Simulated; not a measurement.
Species: U3+. Configuration: [Rn] 5f2.75 7s0.25 (fractional occupations, a model configuration). All-electron calculation, scalar-relativistic Kohn-Sham, PBEsol, spin-polarised, spherical densities, point nucleus; open shells are filled with parallel spins first (spin-orbit coupling, left out, can overturn this in heavy ions). Program: a radial shooting solver on a logarithmic mesh with Libxc functionals.

Unscreened Slater integrals over Kohn-Sham orbitals (cm^-1). They are taken over the spin-up orbitals. Empty in this configuration: 6d.

| integral | value |
|---|---|
| F0(7s,7s) | 60803 |
| F0(7s,5f) | 75252 |
| G3(7s,5f) | 6232.4 |
| F0(7s,6p) | 72687 |
| G1(7s,6p) | 8352.4 |
| F0(7s,6s) | 74776 |
| G0(7s,6s) | 3856.7 |
| F0(7s,6d) | 67224 |
| G2(7s,6d) | 23754 |
| F0(5f,5f) | 144200 |
| F2(5f,5f) | 71448 |
| F4(5f,5f) | 46357 |
| F6(5f,5f) | 33900 |
| F0(5f,6p) | 122550 |
| F2(5f,6p) | 57183 |
| G2(5f,6p) | 40971 |
| G4(5f,6p) | 29899 |
| F0(5f,6s) | 138370 |
| G3(5f,6s) | 46628 |
| F0(5f,6d) | 94710 |
| F2(5f,6d) | 35098 |
| F4(5f,6d) | 19663 |
| G1(5f,6d) | 22231 |
| G3(5f,6d) | 16725 |
| G5(5f,6d) | 12634 |
| F0(6p,6p) | 111690 |
| F2(6p,6p) | 61379 |
| F0(6p,6s) | 121280 |
| G1(6p,6s) | 76107 |
| F0(6p,6d) | 90405 |
| F2(6p,6d) | 44225 |
| G1(6p,6d) | 48232 |
| G3(6p,6d) | 30577 |
| F0(6s,6s) | 135290 |
| F0(6s,6d) | 94389 |
| G2(6s,6d) | 24206 |
| F0(6d,6d) | 79137 |
| F2(6d,6d) | 42901 |
| F4(6d,6d) | 28984 |

Derived for the open shells (J is the average intra-shell exchange parameter used in DFT+U). 5f: F4/F2 = 0.649, F6/F2 = 0.474, J = (286 F2 + 195 F4 + 250 F6)/6435 = 5897 cm^-1.

Time and hardware: the run behind this took 0.42 s of wall time on one thread (processor not recorded).
